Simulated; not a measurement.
**Relative stability**

Two relaxed structures of C2H5BO, singlet (PBE0-D4/def2-TZVP; forces vanish, vibrations not checked).

A:

B1  (-0.951, 1.996, -1.775)
C2  (-0.410, 0.933, -0.871)
C3  (0.031, 0.071, -0.142)
O4  (1.122, -2.166, 1.819)
H5  (-1.735, 1.713, -2.630)
H6  (-0.599, 3.130, -1.643)
H7  (0.626, -2.976, 1.960)
H8  (0.417, -0.691, 0.509)
H9  (1.480, -1.930, 2.678)
(Å)

B:

B1  (-0.754, 1.235, -1.310)
C2  (0.291, 0.101, 0.499)
C3  (0.832, -0.990, 1.009)
O4  (-0.199, 0.126, -0.776)
H5  (-1.150, 1.148, -2.432)
H6  (-0.827, 2.239, -0.656)
H7  (0.197, 1.038, 1.042)
H8  (0.906, -1.904, 0.433)
H9  (1.210, -0.978, 2.021)
(Å)

Basis: def2-TZVPP; cores frozen in the correlated methods. B3LYP uses VWN-RPA correlation.

(1) Which structure is lower at CCSD(T), and by how much? (Judge from chemistry; the value comes from the calculation.)

The T1 diagnostic stays at or below 0.014.

Results:

(1) Computed: B, by 198.5 kJ/mol (electronic energy, against the other). By their contacts, A is a complex of C₂H₃B ([BH2][C][CH]) + H₂O and B is C₂H₅BO ([BH2][O][CH][CH2]).

All methods give the same order:

```csv
method,E(B) − E(A) (kJ/mol)
PBE-D4,-212.8
r2SCAN-D4,-215.3
PBE0-D4,-220.6
B3LYP-D4,-206.1
wB97M-V,-208.4
HF,-199.2
MP2,-190.0
CCSD,-199.5
CCSD(T),-198.5
```

Labels in which every atom is bracketed show which atoms are joined, not bond orders.

For scale, one of the runs: CCSD(T)/def2-TZVPP, 194 basis functions, launched by `dft run in.yaml --threads 2 --pin off --events-out ev --progress --plain --max-ram 4352MiB`. Time: 72 s of wall clock on 2 CPU threads of an Arm Neoverse V1; the host was shared. Peak host memory: 2.3 GiB.
